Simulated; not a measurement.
Consider the formal exchange of groups at a B–O bond: `F[B]([AlH2])[O][AlH2]` + `NCF` → `NC(F)[B](F)[AlH2]` + `[OH][AlH2]`.

Program: an electronic-structure code. Geometries: PBE0-D4/def2-TZVP. ΔE: electronic, gas phase. CCSD(T)/CBS is the MP2 limit (def2-TZVPP, def2-QZVPP) plus CCSD(T) − MP2 in def2-TZVPP, frozen cores. This one scheme is used for every species. One conformer a species, not always the lowest. Close contacts that the SMILES don't draw, and that count in the energies: Al···N 2.15 Å in `NC(F)[B](F)[AlH2]`.

```csv
species,CCSD(T)/CBS(def2) energy (Eh)
`F[B]([AlH2])[O][AlH2]`,-686.31458
`NCF`,-194.94856
`NC(F)[B](F)[AlH2]`,-562.18291
`[OH][AlH2]`,-319.03157
```

(1) Work out ΔE.

Largest T1 diagnostic among the species: 0.014.

## Answers

(1) ΔE = (-562.18291) + (-319.03157) − (-686.31458) − (-194.94856) = 0.04866 Eh = +1.32 eV.

The D4 term adds −0.07 eV with B3LYP and −0.03 eV with PBE0; it sums over pairs of atoms, weighted by their polarisabilities, and B3LYP, whose exchange is more repulsive, gets the larger term. At CCSD(T), def2-SVP lies +0.03 eV from the extrapolated value and def2-TZVPP +0.01 eV.

B3LYP here is the variant with VWN-RPA as its local correlation; programs differ in this.

Wall-clock times of runs on species here (5 to 11 atoms): PBE0-D4/def2-TZVPP single point (4 runs), 0.7 to 4.7 s each; PBE0-D4/def2-TZVP vibrational analysis (4 runs), 22 s to 3.3 min each. They ran on 2 to 4 threads of Arm Neoverse V2 (where recorded). Some hosts were shared, and the program was a development build.
